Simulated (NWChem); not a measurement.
```tsv
	SMILES	formula	geometry optimised at
A	C[O][AlH][OH]	CH5AlO2	PBE0/def2-SVP
B	CN1CSC1	C3H7NS	PBE0/def2-SVP
C	COB[SeH]	CH5BOSe	PBE-D3(BJ)/def2-SVP
D	OB(C)N	CH6BNO	PBE0/def2-SVP
```

Question: Rank by dipole moment, lowest first, as NWChem gives it at B3LYP/6-31G*. Flexible species stand in one conformer each, which need not be the lowest.

Answer: D (0.75 D), A (1.49 D), B (1.96 D), C (2.34 D)
